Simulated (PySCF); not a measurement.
Geometry (Å), X unknown:
```tsv
atom	x	y	z
X1	1.21	1.23	-0.02
H2	2.81	1.38	-0.04
H3	1.32	2.83	-0.04
C4	-0.76	1.42	0.00
N5	-1.91	1.64	0.01
C6	-3.28	1.96	0.01
H7	-3.41	3.05	-0.01
H8	-3.76	1.57	0.92
H9	-3.78	1.53	-0.86
C10	1.44	-0.74	0.00
N11	1.68	-1.88	0.01
C12	2.03	-3.24	0.01
H13	3.12	-3.35	-0.07
H14	1.56	-3.76	-0.84
H15	1.69	-3.72	0.94
```

Total charge 0, multiplicity 1, PBE0-D3(BJ)/def2-SVP geometry.

GIAO shieldings of the other atoms, PBE0, x2c-TZVPall-2c with free s on X and pcSseg-1 elsewhere, two-component X2C with screened spin–orbit coupling, gas phase (PySCF).

```csv
atoms,spin-free (ppm),with spin–orbit (ppm)
N5/N11,96.3,90.7
C4/C10,20.8,22.7
C6/C12,157.5,157.4
H2/H3,33.05,34.69
H7/H8/H9/H13/H14/H15,27.99,28.18
```

The difference holds spin–orbit coupling.

What is X, and roughly what is its own shielding with spin–orbit coupling?

Answers

X is platinum (Pt); σ = 8277 ppm at X1. The compound is `[H][Pt]([H])(<-[C-]#[N+]C)<-[C-]#[N+]C`, C4H8N2Pt.

Timing: of two timed runs behind this (inputs of 15 atoms), the shorter took 1.8 min of wall time and the longer 7.1 min, on one thread of Arm Neoverse V2. The hosts were shared with other jobs, which can slow a run.
